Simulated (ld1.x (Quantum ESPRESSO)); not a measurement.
# How hard is this hydrogen TM potential?

| Item | Value |
| --- | --- |
| Element | hydrogen |
| Generator | ld1.x (Quantum ESPRESSO) 7.5 |
| Type | norm-conserving Troullier–Martins (Kleinman–Bylander form) |
| Functional | PBEsol |
| Relativity | scalar-relativistic |
| Frozen core | none |
| Valence charge | 1 |
| Reference configuration | 1s1 |
| Partial waves | 1s (bound): rc 1.00 bohr; 2p channel at -0.2 Ry: rc 1.10 bohr |
| Local potential | the p channel |
| Core correction | none |

The pseudo-atom Hamiltonian at the reference potential is diagonalised in spherical Bessel functions j_l(qr) that vanish at 20 bohr, with q² up to the cutoff. All-electron valence levels (Ry): 1s -0.4654.

Problem. How do the lowest levels (Ry) of each channel move with the cutoff, and are there ghosts?

Solution.

```
cutoff (Ry)     s #1    p #1    d #1    d #2    f #1    f #2  Σ f·Δε (mRy)
          8  -0.4104  0.0306  0.0772  0.1852  0.1193  0.2590          55.0
         12  -0.4329  0.0306  0.0772  0.1852  0.1193  0.2590          32.5
         15  -0.4407  0.0305  0.0772  0.1852  0.1193  0.2590          24.7
         21  -0.4535  0.0305  0.0772  0.1852  0.1193  0.2590          11.9
         30  -0.4602  0.0305  0.0772  0.1852  0.1193  0.2590           5.2
         40  -0.4638  0.0305  0.0772  0.1852  0.1193  0.2590           1.6
         45  -0.4644  0.0305  0.0772  0.1852  0.1193  0.2590           1.0
         55  -0.4651  0.0305  0.0772  0.1852  0.1193  0.2590           0.3
        400  -0.4654  0.0305  0.0772  0.1852  0.1193  0.2590           0.0
```

Result: no extra level below or beside the all-electron valence levels (s, p, d, f tested); 10 mRy is reached at 25 Ry and 1 mRy at 45 Ry.

Time and hardware: the calculation behind this took 0.16 s of wall time on one thread (processor not recorded).
